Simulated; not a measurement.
Z-matrix (Å, degrees):
```
C
C 1 1.3446
H 2 1.0898 1 120.74
H 2 1.0904 3 117.85 1 179.99
H 1 1.0952 2 119.44 3 -0.01
C 1 1.4176 5 115.94 2 179.99
C 6 1.2154 5 150.77 1 -180.00
H 7 1.0704 5 161.87 1 179.98
```
Charge +1, spin multiplicity 2.

These are the program with frozen-core CCSD(T)/cc-pVTZ // PBE-D3(BJ)/def2-TZVP values and carry that method's errors. The geometry is that of the parent before the electron was removed.

| Property | Result |
|---|---|
| HF energy | -153.46545 Ha |
| MP2 correlation energy | -0.55672 Ha |

**Question.** Estimate the CCSD correlation energy, the (T) correction, the total energy and the T1 diagnostic.

**Answer.** 
```
Item                            Result
-----------------------  -------------
CCSD correlation energy    -0.59625 Ha
(T) correction             -0.02952 Ha
CCSD(T) total energy     -154.09123 Ha
T1 diagnostic                    0.028
```
